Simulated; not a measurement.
Reactions of `B[SiH](F)OC`.

Gas-phase electronic energies from the program, PBE0-D4/def2-TZVP geometries. CCSD(T)/CBS adds triple-zeta CCSD(T) − MP2 to the extrapolated MP2 energy (def2 sets, frozen cores). This one scheme is used for every species. DFT in def2-TZVPP. def2 core potentials past Kr. For As, Ge, Se, Sn outer-core shells are correlated without core-valence functions, which leaves a few kJ/mol of doubt a bond. Scalar relativity is left out up to krypton. Each species was taken in one conformer, which may not be the lowest.

| reaction | CCSD(T)/CBS(def2) (eV) |
| --- | --- |
| `B[SiH](F)OC` + `N[SiH]1CN1` → `BN[SiH]1CN1` + `CO[SiH2]F` | ? |
| `B[SiH](F)OC` + `OC[AsH2]` → `B[AsH]CO` + `CO[SiH2]F` | -0.61 |
| `B[SiH](F)OC` + `C=C[SiH](F)O[SiH3]` → `BO[SiH](F)C=C` + `CO[SiH](F)[SiH3]` | ? |
| `B[SiH](F)OC` + `[OH][GeH3]` → `CO[SiH](F)[O][GeH3]` + BH₃ | -1.74 |
| `B[SiH](F)OC` + H₂O → `B[SiH](O)F` + CH₃OH | 0.07 |
| `B[SiH](F)OC` + `C[SeH]` → `CO[SiH](F)[Se]C` + BH₃ | -0.94 |
| `B[SiH](F)OC` + `O=C(O)O[SiH2][SiH3]` → `B[Si](O)(F)OC` + `O=CO[SiH2][SiH3]` | ? |
| `B[SiH](F)OC` + `CN1C[SiH2]1` → `BN1C[SiH2]1` + `CO[SiH](C)F` | -2.65 |
| `B[SiH](F)OC` + `NC(F)S` → `BNC(F)S` + `CO[SiH2]F` | -1.75 |
| `B[SiH](F)OC` + `N=C[CH2][SnH3]` → `B[SiH](F)CC=N` + `C[O][SnH3]` | 0.84 |

Problem. Fill in the missing values. (Best estimate.)

Solution. The calculation gave: `B[SiH](F)OC` + `N[SiH]1CN1` → `BN[SiH]1CN1` + `CO[SiH2]F`: -1.74 eV; `B[SiH](F)OC` + `C=C[SiH](F)O[SiH3]` → `BO[SiH](F)C=C` + `CO[SiH](F)[SiH3]`: -0.54 eV; `B[SiH](F)OC` + `O=C(O)O[SiH2][SiH3]` → `B[Si](O)(F)OC` + `O=CO[SiH2][SiH3]`: -1.26 eV.

Largest T1 diagnostic: 0.016, for `O=CO[SiH2][SiH3]`.

Wall-clock times of runs on species here (3 to 13 atoms): PBE0-D4/def2-TZVPP single point (28 runs), 0.2 to 4.8 s each on 2 to 4 threads, plus one NVIDIA H100 GPU for 4 of the runs; PBE0-D4/def2-TZVP vibrational analysis (20 runs), 0.8 s to 2.8 min each on 2 to 4 threads, plus one NVIDIA H100 GPU for 2 of the runs. They ran on various AMD EPYC, Arm Neoverse and Intel Xeon processors (where recorded). Some hosts and some GPUs were shared with other jobs. The program was a development build.
